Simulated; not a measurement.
Species: the californium ion Cf3+. Configuration: [Xe] 4f14 5d10 5f9 6s1.5 6p6 7s0.5 (fractional occupations, a model configuration). Calculated with a radial shooting solver on a logarithmic mesh with Libxc functionals: scalar-relativistic Kohn-Sham, BLYP, spin-polarised, spherical densities, finite nucleus; open shells are filled with parallel spins first (spin-orbit coupling, left out, can overturn this in heavy ions); Fermi nuclear charge, rms radius 5.84 fm (estimated from 0.836 A^(1/3) + 0.57 fm).

Radial electron density D(r) = 4 pi r^2 rho(r):

```
   r/bohr * D(r) (the largest magnitude, 196, reaches the edge; | marks zero)
0.0006981 |     *
0.0009537 |       *
 0.001303 |           *
  0.00178 |                *
 0.002432 |                      *
 0.003322 |                            *
 0.004502 |                                   *
 0.006151 |                                       *
 0.008403 |                                       *
  0.01148 |                                     *
  0.01568 |                                  *
  0.02142 |                                      *
  0.02927 |                                                 *
  0.03999 |                                                      *
  0.05463 |                                               *
  0.07463 |                                           *
    0.102 |                                                    *
   0.1393 |                                             *
   0.1888 |                                 *
   0.2579 |                                       *
   0.3523 |                           *
   0.4813 |              *
   0.6576 |            *
   0.8983 |       *
    1.227 |    *
    1.677 | *
    2.291 |*
    3.129 *
    4.275 *
     5.84 *
```

D(r) has 4 maxima, at r = 0.00751, 0.0384, 0.109, 0.264 bohr, and minima at 0.0156, 0.0683, 0.190 bohr, inside which lie 1.82, 10.79, 30.28 electrons.

Time and hardware: the run behind this took 0.28 s of wall time on one thread (processor not recorded).
